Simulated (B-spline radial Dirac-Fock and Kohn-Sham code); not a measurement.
# K-line shifts caused by a second vacancy in U

System: the free uranium atom, configuration [Rn] 5f3 6d1 7s2.

These are calculated numbers from a radial B-spline solver; the model is Dirac-Fock ΔSCF + Breit + QED. Each two-hole energy is an average over J within one jj subconfiguration, not an observable level; in light atoms, where LS coupling holds, the j-resolved values are not observed lines, and for a K spectator the Kα1 hypersatellite is nearly forbidden. Correlation energy is missing from these numbers.

Lines without a spectator: Kα2 (K-L2) 94643.5 eV, Kα1 (K-L3) 98425.3 eV, Kβ3 (K-M2) 110403.0 eV, Kβ1 (K-M3) 111282.0 eV. Shifts in eV with one spectator hole (a dash: not computed, or left out as unreliable):

```
spectator hole      Kα2      Kα1      Kβ3      Kβ1
        K (1s)  +1401.2  +1576.6  +1835.4  +1877.6
    L2 (2p1/2)   +197.8   +287.3        –   +495.3
    L3 (2p3/2)   +111.8   +136.9   +308.2        –
    M2 (3p1/2)        –    +49.4    +83.8   +100.6
    M3 (3p3/2)   +18.93        –    +58.3    +61.6
    M4 (3d3/2)    +5.40    +2.95        –        –
    M5 (3d5/2)    -1.02    +4.71        –        –
```
